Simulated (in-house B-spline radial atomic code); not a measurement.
**Binding energies in the bohrium ion Bh⁶³⁺**

NIST's tabulated ground configuration is [Kr] 4d8; each binding energy is the energy of the ion with one electron taken from that subshell, relaxed, less that of the parent. All numbers are computed (Dirac-Hartree-Fock, average of configuration; Fermi nucleus of rms radius 5.97332 fm) with a radial B-spline atomic code at the basis-set limit, not measured. Energies include first-order Breit, QED and recoil terms.

```
subshell  X-ray name  binding energy (eV)   -ε (eV)  relaxation (eV)
      1s           K               172527  173885.8             83.2
      2s          L1              37455.5   37687.4             34.6
   2p3/2          L3                28126   28258.0             31.9
      3s          M1              12590.8   12646.4             10.2
   3p1/2          M2              12118.5   12176.3             11.6
   3p3/2          M3              10074.9   10106.2              8.5
      4s          N1                 5738    5754.5              1.8
   4p1/2          N2               5515.4    5532.0              2.0
   4p3/2          N3               4842.8    4851.3              1.4
      4d        N4,5               4443.6    4449.3              1.6
```

Relaxation = -ε minus the binding energy without Breit, QED and recoil terms.

Emission lines follow as differences of binding energies, with λ = 12398.42 eV·Å / E:

```csv
line,holes,energy (eV),wavelength (Å)
K-L3,1s → 2p3/2,144401.1,0.085861
K-M3,1s → 3p3/2,162452.2,0.07632
L1-M3,2s → 3p3/2,27380.6,0.45282
L3-M1,2p3/2 → 3s,15535.2,0.79809
```

(1) What screening constant σ does Moseley's law, E = (3/4)·13.6057 eV·(Z - σ)², need for K-L3?

Moseley's non-relativistic formula needs a falling, then negative, screening constant for heavy elements, because relativity binds the 1s electron more strongly than the formula allows.

(2) What does it cost to remove both a 2p3/2 and a 4p1/2 electron?

(3) What does it cost to remove two 1s electrons?

## Answers

(1) σ = -11.96.

(2) 33780 eV, which is 139 eV more than the two single binding energies together.

(3) 347910 eV, which is 2860 eV more than the two single binding energies together.

Time and hardware: 19 timed runs behind this took 0.68 to 1.4 s of wall time each (median 0.82 s), on one thread (processor not recorded).
